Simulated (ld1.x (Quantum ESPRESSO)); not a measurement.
Configuration tests for Rn (Z = 86) (PAW)

| Quantity | Value |
| --- | --- |
| Element | Rn (Z = 86) |
| Generator | ld1.x (Quantum ESPRESSO) 7.5 |
| Type | PAW |
| Functional | PBE |
| Relativity | scalar-relativistic |
| Frozen core | [Xe] 4f14 |
| Valence charge | 18 |
| Reference configuration | 5d10 6s2 6p6 |
| Partial waves | 6s (bound): rcut 1.72, rcutus 2.38 bohr; 6s channel at -0.45 Ry: rcut 1.72, rcutus 2.38 bohr; 6p (bound): rcut 1.66, rcutus 2.20 bohr; 6p channel at 2.1 Ry: rcut 1.66, rcutus 2.20 bohr; 5d (bound): rcut 1.66, rcutus 1.90 bohr; 5d channel at -2.75 Ry: rcut 1.66, rcutus 1.90 bohr |
| Local potential | all-electron potential smoothed inside 1.90 bohr (lloc = -1) |
| Core correction | Bessel-smoothed model core inside 1.25 bohr |
| Augmentation charge | BG, radius 1.84 bohr |

Energies are relative to the spin-unpolarised reference configuration 5d10 6s2 6p6; without spin polarisation the order of configurations can differ from experiment. Not all tests gave a result: test run stopped at test 6 of 7 (negative rho).

| valence configuration | charge | ΔE all-electron (eV) | error AE − PS (meV) |
| --- | --- | --- | --- |
| 5d10 6s2 6p4 | +2 | 32.132 | -17 |
| 5d10 6s2 6p3 | +3 | 61.837 | -35 |
| 5d10 6s2 6p2 | +4 | 101.425 | -67 |
| 5d10 6s2 6p5.5 | +0.5 | 4.846 | -2.5 |

(1) What are ΔE and the potential's error for 5d10 6s2 6p5?

Levels in the configuration 5d10 6s2 6p3:

```json
{"level": "5d", "all-electron (eV)": "-77.371", "pseudo (eV)": "-77.284"}
{"level": "6s", "all-electron (eV)": "-50.951", "pseudo (eV)": "-51.010"}
{"level": "6p", "all-electron (eV)": "-34.580", "pseudo (eV)": "-34.585"}
```

## Answers

(1) ΔE = 11.750 eV all-electron; the error (AE − PS) is -6.0 meV.

Timing: the run behind this needed 2 s of wall time on one thread (processor not recorded).
